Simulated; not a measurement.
Reactions of C₄H₁₁N (`CCC(C)N`).

Computed with an electronic-structure code on PBE0-D4/def2-TZVP structures; ΔE is electronic, products minus reactants. CCSD(T)/CBS is the MP2 limit (def2-TZVPP, def2-QZVPP) plus CCSD(T) − MP2 in def2-TZVPP, frozen cores. This one scheme is used for every species. DFT in def2-TZVPP. B3LYP here is the variant with VWN-RPA as its local correlation; programs differ in this. For Br, Ge, Se outer-core shells are correlated without core-valence functions, which leaves a few kJ/mol of doubt a bond. Scalar relativity is left out up to krypton. Each species was taken in one conformer, which may not be the lowest. Close contacts that the SMILES don't draw, and that count in the energies: S···B 2.15 Å in `CBCS`.

| reaction | B3LYP-D4 (kJ/mol) |
| --- | --- |
| `CCC(C)N` + `CBCS` → `CBCSC` + `CCCN` | 22 |
| `CCC(C)N` + H₂ → `CC(C)N` + CH₄ | -74 |
| `CCC(C)N` + NH₃ → `CC(N)N` + ethane | 15 |
| `CCC(C)N` + H₂ → `CCCN` + CH₄ | -62 |
| `CCC(C)N` + `CSS` → `CCSSC` + `CCN` | -3 |
| `CCC(C)N` + HBr → `CCC(C)Br` + NH₃ | -29 |
| `CCC(C)N` → tert-butylamine | -11 |
| `CCC(C)N` + `FB[SeH]` → `C[Se]BF` + `CC(C)N` | -2 |
| `CCC(C)N` + `[CH3][GeH]([OH])[F]` → `CC[O][GeH]([CH3])[F]` + `CCN` | 43 |
| `CCC(C)N` + `OB(O)S` → `COB(O)S` + `CC(C)N` | 37 |

Give the CCSD(T)/CBS values in the same order. (Best estimate.)

The program gave: 31, -70, 21, -56, 2, -32, -15, 0, 53, 45 kJ/mol.

Largest T1 diagnostic: 0.012, for `OB(O)S`.

Wall-clock times of runs on species here: PBE0-D4/def2-TZVP vibrational analysis (19 runs), 0.15 s to 5.1 min each. They ran on 2 to 4 threads of various AMD EPYC, Arm Neoverse and Intel Xeon processors (where recorded), plus one NVIDIA H100 GPU for one of the runs. Some shared hosts and GPUs; development build.
